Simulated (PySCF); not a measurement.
## Computed structure and properties of [Dy(CO3)2]−

System: [Dy(CO3)2]− (singlet in the valence; each metal's 4f electrons, 9 of them, lie in its core potential, out of spins and levels); start: template (D2d). Method: PySCF 2.14.0, RKS PBE, Dy lcecp-1-SVP with ECP55, O def2-SVP, C def2-SVP; non-relativistic Hamiltonian with scalar-relativistic core potentials where named; density fitting; no spin-orbit coupling.

Input of the relaxation:

```python
mol = gto.M(atom='''
Dy     0.00000     0.00000     0.00000
O      0.77780     0.77780     2.18640
O     -0.77780    -0.77780     2.18640
C     -0.00000     0.00000     2.86640
O     -0.00000     0.00000     4.11640
O      0.77780    -0.77780    -2.18640
O     -0.77780     0.77780    -2.18640
C      0.00000    -0.00000    -2.86640
O      0.00000    -0.00000    -4.11640''',
    basis={'Dy': 'lcecp-1-SVP', 'O': 'def2-SVP', 'C': 'def2-SVP'},
    ecp={'Dy': 'lcecp-1-SVP'},
    charge=-1, spin=0)
mf = dft.RKS(mol, xc='PBE')
mf.grids.atom_grid = (50, 194)  # f atoms: unpruned, at least (60, 302)
mf = mf.density_fit()  # fitting sets: Dy AutoAux, O def2-universal-JKFIT, C def2-universal-JKFIT
mf.conv_tol = 1e-08; mf.max_cycle = 55
mf.kernel(dm0)  # dm0: converged density of the start geometry
# quasi-Newton relaxation in Cartesian coordinates to a largest gradient under 0.00045 Eh/bohr, steps kept in the point group
```

Run from Python with OMP_NUM_THREADS=4; the lines above give its settings. Where DIIS fails, smearing, a level shift and second-order steps follow.
It took 33 s on 4 threads of Arm Neoverse V2, with other jobs on the host, from the converged density of the start.

Course of the relaxation:

```json
{"step": "0", "energy above end (eV)": "1.8546", "largest force component within the symmetry (eV/Å)": "3.847"}
{"step": "1", "energy above end (eV)": "0.8853", "largest force component within the symmetry (eV/Å)": "1.454"}
{"step": "2", "energy above end (eV)": "0.3152", "largest force component within the symmetry (eV/Å)": "1.824"}
{"step": "3", "energy above end (eV)": "0.0641", "largest force component within the symmetry (eV/Å)": "1.002"}
{"step": "4", "energy above end (eV)": "0.0074", "largest force component within the symmetry (eV/Å)": "0.760"}
{"step": "5", "energy above end (eV)": "0.0004", "largest force component within the symmetry (eV/Å)": "0.176"}
{"step": "6", "energy above end (eV)": "0.0000", "largest force component within the symmetry (eV/Å)": "0.008"}
{"step": "7", "energy above end (eV)": "0.0000", "largest force component within the symmetry (eV/Å)": "0.002"}
```

Relaxed geometry (D2d):

```xyz
9

Dy    0.0000    0.0000    0.0000
O     0.8004    0.8004    1.8646
O    -0.8004   -0.8004    1.8646
C     0.0000    0.0000    2.6315
O     0.0000    0.0000    3.8533
O     0.8004   -0.8004   -1.8646
O    -0.8004    0.8004   -1.8646
C     0.0000    0.0000   -2.6315
O     0.0000    0.0000   -3.8533
```

```csv
contact,Å
Dy1–O2 (CO3),2.181
Dy1–O6 (CO3),2.181
```

On the finer grid (75, 302):

```yaml
HOMO: -1.53 eV
LUMO: 1.18 eV
Dipole_about_the_centre_of_mass: 0.00 D
Set_of_Mulliken_populations_of_Dy1_outside_the_core_potential: s 2.28, p 6.38, d 1.44, f 0.08
D3_BJ_dispersion_energy_not_in_the_energies: -0.192 eV
```

```csv
atom,Mulliken (e),Löwdin (e),spin (e)
Dy1,0.82,0.52,0.00
O2,-0.47,-0.29,0.00
O3,-0.47,-0.29,0.00
C4,0.29,0.04,0.00
O5,-0.27,-0.23,0.00
O6,-0.47,-0.29,0.00
O7,-0.47,-0.29,0.00
C8,0.29,0.04,0.00
O9,-0.27,-0.23,0.00
```

The 4f levels lie in the core potential and are missing. Their spin isn't counted.

On the grid (50, 194), as all that follows. Harmonic modes: a minimum within the noise of the softest modes; lowest 42 cm⁻¹ (negative: unstable), highest 1777 cm⁻¹, zero-point energy 0.849 eV.

Rigid scan of CO3 along the line from its metal, all other atoms held (where the atom bridges, its other bond changes as well):

(distance to the donors' midpoint (Å), energy (eV)): (1.56, 1.274), (1.66, 0.506), (1.76, 0.113), (1.86, 0.000), (1.96, 0.090), (2.06, 0.325), (2.16, 0.658), (2.31, 1.270)

One start shape was tried, so this needn't be the lowest isomer.

An lcecp potential fixes the number of 4f electrons, so in runs with it no electron can move into or out of that shell.
